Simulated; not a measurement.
The gradient vanishes at this geometry of MoF3Cl3.

```xyz
7

Mo     0.0000     0.0000     0.0893
F      1.4077     0.0000     1.2945
F     -0.7039     1.2191     1.2945
F     -0.7039    -1.2191     1.2945
Cl     1.8047     0.0000    -1.3242
Cl    -0.9023     1.5629    -1.3242
Cl    -0.9023    -1.5629    -1.3242
```
Charge 0, spin multiplicity 1.

Question: A frequency calculation with B3LYP (VWN5)-D3(BJ)/def2-TZVP with def2 ECPs, restricted follows. What does it show?

Answer: First-order saddle, 70i cm⁻¹. Harmonic wavenumbers (cm⁻¹): 70i, 143, 143, 213, 254, 254 (the lowest ones). The lowest imaginary mode moves mainly F2, F3, F4. Stepping along it and relaxing lowers the energy by 10.9 kcal/mol: the bonds are kept, in a shape that is octahedral, trans Cl/F, Cl/F, Cl/F (that point against this one: sorted bond angles differing by up to 45°), and the point group is then C3v (minimum). The finite-difference Hessian keeps the D3 coordination weights fixed. Another start of this set ends 1.19 kcal/mol lower than the final point (octahedral, trans Cl/Cl, Cl/F, F/F; that end against this one: bond angles, sorted within each kind, differing by up to 91°; C2v).
